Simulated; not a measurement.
Reactions of ClFHISi (`F[SiH](Cl)I`).

Gas-phase electronic energies from the program, PBE0-D4/def2-TZVP geometries. CCSD(T)/CBS is the MP2 limit (def2-TZVPP, def2-QZVPP) plus CCSD(T) − MP2 in def2-TZVPP, frozen cores. This one scheme is used for every species, atoms too. Open shells (•) are unrestricted, without spin–orbit coupling. Spin–orbit coupling would lower the free atoms: a little for Cl. Elements past krypton have def2 core potentials. Bonds to Ge, I, Sn are less sure, by a few kJ/mol each and by 10 to 20 or more in all where they break to atoms, as the def2 sets lack core-valence functions. Scalar relativity is left out up to krypton. Each species was taken in one conformer, which may not be the lowest. Close contacts that the SMILES don't draw, and that count in the energies: I···B 2.50 Å in `BCI`.

```json
{"reaction": "`F[SiH](Cl)I` → `ClI` + `F[SiH]`", "CCSD/CBS(def2) (kJ/mol)": "460"}
{"reaction": "`F[SiH](Cl)I` + H₂O → `O[SiH](F)I` + HCl", "CCSD/CBS(def2) (kJ/mol)": "-15"}
{"reaction": "`F[SiH](Cl)I` + `[CH3][SnH2][SiH2]S` → `F[SiH](S)I` + `[CH3][SnH2][SiH2]Cl`", "CCSD/CBS(def2) (kJ/mol)": "1"}
{"reaction": "`F[SiH](Cl)I` → Cl• + `F[SiH]I`•", "CCSD/CBS(def2) (kJ/mol)": "469"}
{"reaction": "`F[SiH](Cl)I` → `FI` + `[SiH]Cl`", "CCSD/CBS(def2) (kJ/mol)": "578"}
{"reaction": "`F[SiH](Cl)I` + `CC1BO1` → `F[Si@H](Cl)[C@H]1BO1` + `CI`", "CCSD/CBS(def2) (kJ/mol)": "92"}
{"reaction": "`F[SiH](Cl)I` + `BCCB` → `BC[SiH](F)Cl` + `BCI`", "CCSD/CBS(def2) (kJ/mol)": "27"}
{"reaction": "`F[SiH](Cl)I` + HCl → `Cl[SiH](Cl)I` + H–F", "CCSD/CBS(def2) (kJ/mol)": "44"}
{"reaction": "`F[SiH](Cl)I` + `[SH][GeH3]` → `F[SiH](Cl)[S][GeH3]` + HI", "CCSD/CBS(def2) (kJ/mol)": "11"}
{"reaction": "`F[SiH](Cl)I` + H₂ → `Cl[SiH2]I` + H–F", "CCSD/CBS(def2) (kJ/mol)": "115"}
```

(1) Give the CCSD(T)/CBS values in the same order. (Best estimate.)

Largest T1 diagnostic: 0.015, for `F[SiH]`.

## Answers

(1) The program gave: 462, -13, 2, 479, 577, 91, 30, 41, 9, 117 kJ/mol.

Wall times of runs on species here (2 to 12 atoms): PBE0-D4/def2-TZVPP single point (25 runs), 0.05 to 4.8 s each on 2 to 4 threads; CCSD(T)/def2-TZVPP single point (25 runs), 0.1 s to 7.6 min each on 2 to 4 threads, plus one NVIDIA H100 GPU for one of the runs; PBE0-D4/def2-TZVP relaxation (25 runs), 0.15 to 82 s each on 2 to 4 threads; PBE0-D4/def2-TZVP vibrational analysis (22 runs), 0.15 s to 3.3 min each on 2 to 4 threads. They ran on various AMD EPYC and Arm Neoverse processors (where recorded). Some hosts and some GPUs were shared with other jobs. The program was a development build.
